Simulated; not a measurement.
Compare A (`O[Si](O)(F)CF`) with its isomer B (`OC(F)O[SiH2]F`).

Gas-phase electronic energies from the program, PBE0-D4/def2-TZVP geometries. CCSD(T)/CBS is the MP2 limit (def2-TZVPP, def2-QZVPP) plus CCSD(T) − MP2 in def2-TZVPP, frozen cores. Functionals use def2-TZVPP. B3LYP here is the variant with VWN-RPA as its local correlation; programs differ in this. One conformer a species, not always the lowest.

(1) Which isomer does CCSD(T)/CBS put lower? Give the gap. (An estimate is asked.)

(2) Give E(B) − E(A) in kcal/mol with ωB97M-V, r2SCAN-D4, B3LYP-D4, CCSD(T)/def2-TZVPP, B2PLYP, PBE-D4, MP2/def2-TZVPP. (Estimate.)

Largest T1 diagnostic: 0.012.

## Answers

(1) Computed: A, by 43.8 kcal/mol.

(2) Computed: ωB97M-V 42.0, r2SCAN-D4 41.7, B3LYP-D4 42.0, CCSD(T)/def2-TZVPP 41.7, B2PLYP 42.2, PBE-D4 40.0, MP2/def2-TZVPP 43.6. None reverses the order clearly.

In def2-TZVPP, CCSD(T) changes the Hartree–Fock value by +2.0 kcal/mol (the triples alone add −0.4 kcal/mol) and MP2 changes it by +3.9 kcal/mol. From PBE to PBE0 (25 % exact exchange), in def2-TZVPP and without D4, E(B) − E(A) moves by +1.0 kcal/mol.

Wall times of runs on species here (10 atoms): PBE-D4/def2-TZVPP single point (2 runs), 1.9 to 2.9 s each; CCSD(T)/def2-TZVPP single point (2 runs), 2.6 to 5.5 min each. They ran on 4 threads of Arm Neoverse V1 or Intel Xeon Platinum 8488C. The hosts were shared, so the times are rough. The program was a development build.
